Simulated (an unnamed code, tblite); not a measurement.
Cost and result up the ladder for `[SeH]CCCCc1ccc(-c2ccc(-c3cccs3)s2)s1` (36 atoms). Total charge 0; singlet. Geometry: r2SCAN-D4/def2-SVP.

The unnamed code on 2 threads of AMD EPYC 7R13 on a shared host and a share (18 GiB) of an NVIDIA H100 80GB HBM3; xTB runs through tblite. Times are rough, summed over both states, and most runs start from the orbitals of an earlier one. ωB97M-V/def2-TZVP serves as the yardstick here, not as an exact answer. The other state is a doublet.

The xTB rows come from tblite. Single mean-field runs in def2-TZVP are fitted with def2-universal-jkfit. HOMO above LUMO, or a gap near zero within one spin, warns that the state may not be the lowest or that an electron is smeared out.

Raw xTB energies of ions are shifted by several eV.

```tsv
level	functions	vertical IE (eV)	difference from ωB97M-V/def2-TZVP (eV)	remarks
GFN1-xTB	132	12.07	5.24	–
PBE-D4/def2-TZVP	751	6.43	-0.40	gap within one spin near zero (+1 doublet)
PBE0-D4/def2-TZVP (with forces)	751	6.66	-0.17	–
ωB97M-V/def2-TZVP	751	6.83	0.00	–
GFN2-xTB	116	11.42	4.60	–
```

Problem. Estimate how long each takes.

Solution. PBE-D4/def2-TZVP 12 s; PBE0-D4/def2-TZVP (with forces) 15 s; ωB97M-V/def2-TZVP 28 s. On shared hardware such times vary by a factor of up to 3.
